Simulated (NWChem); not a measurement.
System: CH7InO; SMILES of its parts O.[CH3][InH2]

```xyz
10

In    -0.3593     0.1539    -0.0002
H     -1.1805    -0.2183     1.5027
H     -1.1925    -0.2254    -1.4939
C      1.3563     1.4810    -0.0018
H      1.0236     2.5242     0.1164
H      1.9162     1.4057    -0.9452
H      2.0315     1.2448     0.8340
O      0.7467    -2.0151    -0.0019
H      0.4651    -2.5110     0.7770
H      0.4285    -2.5254    -0.7570
```
Atoms are numbered in this order, from 1.

All runs: NWChem. Structure relaxed at the PBE0/def2-SVP level. def2 effective core potentials on In; no spin-orbit coupling. Level r2SCAN/def2-SVP: energy and gradient on several grids; changes count from the extra-fine grid, which is no exact limit either.

Question: Which is the coarsest grid (fine; coarse; medium; xcoarse; xfine) from which on the energy stays within 50 μHa and each gradient component within 100 μHa/bohr of xfine?

Answer: fine.
| grid | size of the energy change (μHa) | largest change of a gradient component (μHa/bohr) | time, medium = 1 (rough) |
|---|---|---|---|
| xcoarse | 5000 | 20000 | about 1 |
| coarse | 400 | 2000 | about 1 |
| medium | 90 | 300 | about 1 |
| fine | < 10 | 40 | about 1 |
| xfine | < 10 | < 30 | 2 |
